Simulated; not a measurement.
The same atomization along the group O, S, Se.

Program: an electronic-structure code. Geometries: PBE0-D4/def2-TZVP. ΔE: electronic, gas phase. CCSD(T)/CBS is the MP2 limit (def2-TZVPP, def2-QZVPP) plus CCSD(T) − MP2 in def2-TZVPP, frozen cores. This one scheme is used for every species, atoms too. DFT in def2-TZVPP. Open shells (•) are unrestricted, without spin–orbit coupling. Spin–orbit coupling would lower the free atoms: a little for B, C, F, O, S; clearly for Se. For Se outer-core shells are correlated without core-valence functions, so the limit isn't a true one: a few kJ/mol of doubt a bond, and 10 to 20 or more in all where bonds break to atoms. Scalar relativity is left out up to krypton. Each species was taken in one conformer, which may not be the lowest.

```tsv
reaction	CCSD(T)/CBS(def2) (kJ/mol)
`COB(F)F` → B• + C• + 2 F• + 3 H• + O•	3512
`CSB(F)F` → B• + C• + 2 F• + 3 H• + S•	?
`C[Se]B(F)F` → B• + C• + 2 F• + 3 H• + Se•	3208
```

Task: Fill in the missing values. (An estimate is asked.)

Result: the program gave: `CSB(F)F` → B• + C• + 2 F• + 3 H• + S•: +3281.5 kJ/mol.

Largest T1 diagnostic: 0.014, for B•.

For atomizations the MP2-based limit and the directly extrapolated one differ by several kJ/mol either way, and by 10 to 25 for some Ge, Se and Sn compounds, so smaller differences from it don't rank the levels.

Wall-clock times of runs on species here (8 atoms): PBE0-D4/def2-TZVPP single point (3 runs), 2.3 to 3.3 s each on 2 to 4 threads; CCSD(T)/def2-TZVPP single point (3 runs), 2.3 s to 2.2 min each on 2 to 4 threads, plus one NVIDIA H100 GPU for one of the runs. They ran on AMD EPYC 7R13 or Arm Neoverse V1 (where recorded). Some hosts and some GPUs were shared, and the program was a development build.
